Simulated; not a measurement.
Relaxation of [NbF4]+ (intended: SMILES [F][Nb+]([F])([F])[F]; every atom displaced at random, sigma 0.30 A). Method: PBE0/def2-TZVP with def2 ECPs, restricted.

Input:
```yaml
crystal:
  periodic: [false, false, false]
  atoms:
    - { symbol: Nb, position_ang: [-0.0955, -0.4754, 0.1878] }
    - { symbol: F, position_ang: [1.4578, 0.5066, -1.644] }
    - { symbol: F, position_ang: [0.8315, -0.9517, 1.2436] }
    - { symbol: F, position_ang: [-1.095, -0.4221, -0.9179] }
    - { symbol: F, position_ang: [-1.0988, 1.3425, 1.1305] }
basis:
  gaussian: { orbitals: def2-TZVP }
hamiltonian:
  xc: pbe0
total_charge: 1
magnetization:
  spin_polarized: false
relax:
  f_tol: 0.004
  max_steps: 150
  escape_saddle: false
```

Output:

```
[...]
integrals: 0.07 GiB planned
995 factors; their error is unknown
mean field: 0.61 GiB planned
mean field evaluation 1: about -12370.3442 eV, gradient 1.3e2 eV
mean field evaluation 2: about -11687.2441 eV, gradient 4.3e2 eV
mean field evaluation 4: about -12341.5695 eV, gradient 1.7e2 eV
mean field evaluation 8: about -12395.5965 eV, gradient 3.6e0 eV
mean field evaluation 16: about -12395.6917 eV, gradient 6.8e-2 eV
mean field -12395.69170950 eV, -455.5332682227 hartree, gradient 5.6e-5 eV, S^2 0.000000; 0 other end points of the search recorded, 0 dependent functions left out
the calculation of the forces begins
reference -12395.69174276 eV, -455.5332694446 hartree; 24, 24 occupied and 140, 140 virtual orbitals, 995 factors
relax step   1: F+E_penalty+E_count = -12395.69170950 eV  Δ(F+E_penalty+E_count) = +0.000e0 eV  max|allowed force component| = 2.200e1 eV/Å  Δτ_max = 0.0000 Å  (40 SCF iters, accepted)
these checks for a lower state are left out or cut short: starts, cluster_reference, orbital_swaps, neighbouring_geometries, increment
integrals: 0.07 GiB planned
995 factors; their error is unknown
mean field: 0.61 GiB planned
mean field evaluation 32: about -12405.0792 eV, gradient 8.8e-4 eV
mean field -12405.07915312 eV, -455.8782504127 hartree, gradient 2.4e-5 eV, S^2 0.000000; 0 other end points of the search recorded, 0 dependent functions left out
the calculation of the forces begins
reference -12405.07918611 eV, -455.8782516249 hartree; 24, 24 occupied and 140, 140 virtual orbitals, 995 factors
relax step   2: F+E_penalty+E_count = -12405.07915312 eV  Δ(F+E_penalty+E_count) = -9.387e0 eV  max|allowed force component| = 1.125e1 eV/Å  Δτ_max = 0.1946 Å  (51 SCF iters, accepted)
these checks for a lower state are left out or cut short: starts, cluster_reference, orbital_swaps, neighbouring_geometries, increment
integrals: 0.07 GiB planned
995 factors; their error is unknown
mean field: 0.62 GiB planned
mean field -12408.52020326 eV, -456.0047066727 hartree, gradient 7.0e-6 eV, S^2 0.000000; 0 other end points of the search recorded, 0 dependent functions left out
the calculation of the forces begins
reference -12408.52023628 eV, -456.0047078862 hartree; 24, 24 occupied and 140, 140 virtual orbitals, 995 factors
relax step   3: F+E_penalty+E_count = -12408.52020326 eV  Δ(F+E_penalty+E_count) = -3.441e0 eV  max|allowed force component| = 5.653e0 eV/Å  Δτ_max = 0.1950 Å  (41 SCF iters, accepted)
these checks for a lower state are left out or cut short: starts, cluster_reference, orbital_swaps, neighbouring_geometries, increment
integrals: 0.07 GiB planned
995 factors; their error is unknown
mean field: 0.63 GiB planned
mean field -12410.11305228 eV, -456.0632427944 hartree, gradient 1.8e-5 eV, S^2 0.000000; 0 other end points of the search recorded, 0 dependent functions left out
the calculation of the forces begins
reference -12410.11308234 eV, -456.0632438992 hartree; 24, 24 occupied and 140, 140 virtual orbitals, 995 factors
relax step   4: F+E_penalty+E_count = -12410.11305228 eV  Δ(F+E_penalty+E_count) = -1.593e0 eV  max|allowed force component| = 1.647e0 eV/Å  Δτ_max = 0.1949 Å  (37 SCF iters, accepted)
these checks for a lower state are left out or cut short: starts, cluster_reference, orbital_swaps, neighbouring_geometries, increment
integrals: 0.07 GiB planned
995 factors; their error is unknown
mean field: 0.63 GiB planned
mean field -12410.58020910 eV, -456.0804104909 hartree, gradient 1.8e-5 eV, S^2 0.000000; 0 other end points of the search recorded, 0 dependent functions left out
the calculation of the forces begins
reference -12410.58023804 eV, -456.0804115545 hartree; 24, 24 occupied and 140, 140 virtual orbitals, 995 factors
relax step   5: F+E_penalty+E_count = -12410.58020910 eV  Δ(F+E_penalty+E_count) = -4.672e-1 eV  max|allowed force component| = 6.627e-1 eV/Å  Δτ_max = 0.1999 Å  (36 SCF iters, accepted)
these checks for a lower state are left out or cut short: starts, cluster_reference, orbital_swaps, neighbouring_geometries, increment
integrals: 0.07 GiB planned
995 factors; their error is unknown
mean field: 0.63 GiB planned
mean field evaluation 64: about -12410.6848 eV, gradient 4.0e-4 eV
mean field -12410.68484338 eV, -456.0842557300 hartree, gradient 1.5e-5 eV, S^2 0.000000; 0 other end points of the search recorded, 0 dependent functions left out
the calculation of the forces begins
reference -12410.68487189 eV, -456.0842567777 hartree; 24, 24 occupied and 140, 140 virtual orbitals, 995 factors
relax step   6: F+E_penalty+E_count = -12410.68484338 eV  Δ(F+E_penalty+E_count) = -1.046e-1 eV  max|allowed force component| = 2.422e-2 eV/Å  Δτ_max = 0.1499 Å  (35 SCF iters, accepted)
these checks for a lower state are left out or cut short: starts, cluster_reference, orbital_swaps, neighbouring_geometries, increment
integrals: 0.07 GiB planned
995 factors; their error is unknown
mean field: 0.63 GiB planned
mean field -12410.68498100 eV, -456.0842607875 hartree, gradient 1.8e-5 eV, S^2 0.000000; 0 other end points of the search recorded, 0 dependent functions left out
the calculation of the forces begins
reference -12410.68500949 eV, -456.0842618343 hartree; 24, 24 occupied and 140, 140 virtual orbitals, 995 factors
relax step   7: F+E_penalty+E_count = -12410.68498100 eV  Δ(F+E_penalty+E_count) = -1.376e-4 eV  max|allowed force component| = 1.547e-3 eV/Å  Δτ_max = 0.0050 Å  (30 SCF iters, accepted)
integrals: 0.07 GiB planned
995 factors; their error is unknown
mean field: 0.63 GiB planned
mean field -12410.68498100 eV, -456.0842607875 hartree, gradient 1.6e-5 eV, S^2 0.000000; 1 other end points of the search recorded, 0 dependent functions left out
the calculation of the forces begins
reference -12410.68500949 eV, -456.0842618343 hartree; 24, 24 occupied and 140, 140 virtual orbitals, 995 factors
Total energy: -12410.68500949 eV, -456.0842618343 hartree
Atom 0 at     0.000033    -0.000059     0.000016 Å, force    -0.000161    -0.000016    -0.000162 eV/Å
Atom 1 at     1.243826     0.621012    -1.117979 Å, force    -0.001119    -0.000391     0.001314 eV/Å
Atom 2 at     0.747100    -1.149846     1.141323 Å, force    -0.001051     0.001008    -0.001547 eV/Å
Atom 3 at    -1.275389    -0.829916    -0.931272 Å, force     0.001455     0.000357     0.001256 eV/Å
Atom 4 at    -0.715570     1.358709     0.907913 Å, force     0.000876    -0.000957    -0.000860 eV/Å
Dipole moment:     0.000051    -0.000054     0.000028 e Å
```

Vibrations at the relaxed geometry, end of the output:

```
integrals: 0.07 GiB planned
995 factors; their error is unknown
mean field: 0.63 GiB planned
mean field -12410.68497531 eV, -456.0842605784 hartree, gradient 8.0e-7 eV, S^2 0.000000; 0 other end points of the search recorded, 0 dependent functions left out
the calculation of the forces begins
reference -12410.68500376 eV, -456.0842616237 hartree; 24, 24 occupied and 140, 140 virtual orbitals, 995 factors
Total energy: -12410.68503695 eV, -456.0842628436 hartree
Atom 0 at     0.000033    -0.000059     0.000016 Å, force    -0.000089    -0.000103    -0.000202 eV/Å
Atom 1 at     1.243826     0.621012    -1.117979 Å, force    -0.001301    -0.000464     0.001405 eV/Å
Atom 2 at     0.747100    -1.149846     1.141323 Å, force    -0.001130     0.001129    -0.001621 eV/Å
Atom 3 at    -1.275389    -0.829916    -0.931272 Å, force     0.001589     0.000411     0.001262 eV/Å
Atom 4 at    -0.715570     1.358709     0.907913 Å, force     0.000932    -0.000972    -0.000844 eV/Å
Dipole moment:     0.000051    -0.000055     0.000028 e Å
Vibrations: 197.57 197.59 201.32 201.33 201.34 806.28 835.60 835.61 835.63 cm⁻¹, zero-point energy 0.267326 eV
```

Outcome: the intended bonds are there; minimum. Bonds are judged by distance (1.2 times the sum of covalent radii, 1.32 for bridging hydrogen, 1.5 where pieces are held stiffly; atoms across a flat four-ring of two O, N, S or halogen bridges, and doubly bridged s-block atoms, are not joined).
